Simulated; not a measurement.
Reaction (formal exchange of groups at a C–O bond): `C#CCOCC` + `C[SiH3]` → `C#CCC[SiH3]` + `CCO`

Program: an electronic-structure code. Geometries: PBE0-D4/def2-TZVP. ΔE: electronic, gas phase. CCSD(T)/CBS is the MP2 limit (def2-TZVPP, def2-QZVPP) plus CCSD(T) − MP2 in def2-TZVPP, frozen cores. This one scheme is used for every species. Each species was taken in one conformer, which may not be the lowest.

| species | CCSD/def2-TZVPP energy (Eh) |
| --- | --- |
| `C#CCOCC` | -269.97990 |
| `C[SiH3]` | -330.67892 |
| `C#CCC[SiH3]` | -445.89069 |
| `CCO` | -154.77807 |

Work out ΔE.

ΔE = (-445.89069) + (-154.77807) − (-269.97990) − (-330.67892) = -0.00994 Eh = -26.1 kJ/mol. CCSD(T)/CBS gives -28.9 kJ/mol.

Largest T1 diagnostic among the species: 0.011.

In def2-TZVPP, CCSD(T) changes the Hartree–Fock value by −4.9 kJ/mol (the triples alone add +0.5 kJ/mol) and MP2 changes it by −8.9 kJ/mol.

Wall times of runs on species here: CCSD(T)/def2-TZVPP single point (4 runs), 3.9 s to 13 min each. They ran on 2 to 4 threads of Arm Neoverse V2 (where recorded). Some shared hosts; development build.
